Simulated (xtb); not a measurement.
xtb input:

```bash
xtb mol.xyz --gfn 2 --ohess tight --chrg -1 --uhf 1
```
mol.xyz:
```
4

Nb     0.29690774     0.36631456     0.41369788
O      1.48430155    -0.49131527    -0.40827704
O     -0.69685095    -0.82924534     1.22938650
Cl    -1.09233835     0.86814506    -1.27352056
```

Problem. Predict the final energy.

Solution. -14.84384 Eh (GFN2-xTB).
